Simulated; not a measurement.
Trial structure: TiCl3(OSiH3), multiplicity 1.

```xyz
9

Ti    -0.9313     0.9418     0.7104
Cl    -0.7621     3.0311     0.8332
Cl    -0.5299     0.2092     2.6613
Cl    -2.9613     0.4732     0.3896
O      0.0719     0.2024    -0.4434
Si     1.1104    -0.9699    -0.9140
H      2.1997    -1.0175     0.0144
H      1.5219    -0.6398    -2.3136
H      0.2808    -2.2304    -0.9378
```
Charge 0, spin multiplicity 1.

Problem. Does this structure survive relaxation with B3LYP (VWN5)/def2-TZVP, unrestricted as run, and what comes out?

Solution. After 34 energy evaluations the energy has fallen by 11.6 kcal/mol and the structure survives, with a tetrahedral centre. The bent Ti–O–Si unit opens to linear and both its bonds stretch, which together lengthen Ti1–Si6 (3.23 → 3.42 Å). That contact across the oxygen fell just inside the distance criterion at the start, but is not a chemical bond. The end point (C3): minimum.

Final geometry:
```xyz
9

Ti    -1.0155     0.9201     0.8889
Cl    -0.7874     3.0177     0.2706
Cl    -0.5136     0.7037     3.0186
Cl    -3.0784     0.2499     0.5290
O      0.0801    -0.0747    -0.0591
Si     1.1136    -1.0095    -0.9719
H      2.1281    -1.5929    -0.0695
H      1.7518    -0.1409    -1.9830
H      0.3214    -2.0733    -1.6235
```

No other multiplicity that converged ends lower. At the end point <S²> = 0.00. Bonds are judged by distance (1.2 times the sum of covalent radii, 1.32 for bridging hydrogen, 1.5 where pieces are held stiffly; atoms across a flat four-ring of two O, N, S or halogen bridges, and doubly bridged s-block atoms, are not joined).
